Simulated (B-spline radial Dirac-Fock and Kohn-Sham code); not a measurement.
Model: Dirac-Fock energy differences between relaxed states, corrected for Breit and QED terms. Program: a radial finite-basis atomic code. The model has no electron correlation.

Question: An atom or ion in its tabulated ground configuration has these computed binding energies (the last is its least bound level). Which is it?

| level | binding energy (eV) |
| --- | --- |
| L2 | 18529.6 |
| L3 | 16863.6 |
| M1 | 7850.8 |

Answer: Ir⁶⁶⁺: Z = 77 with 11 electrons, [Ne] 3s1.

Question: Identify the element and charge state from the binding energies below (tabulated ground configuration; the least bound level is included).

```tsv
level	binding energy (eV)
K	136801.6
L1	30364.2
L2	29505.0
L3	24526.9
M1	11254.1
M2	10883.5
M4,5	8964.7
```

Answer: Bk⁷¹⁺: Z = 97 with 26 electrons, [Ar] 3d8. The hydrogen-like estimate √(E/Ry) = 100.3 for the K level lies 3.3 above Z (screening lowers it, relativity raises it); the outermost level, at 8964.7 eV, fixes the charge.
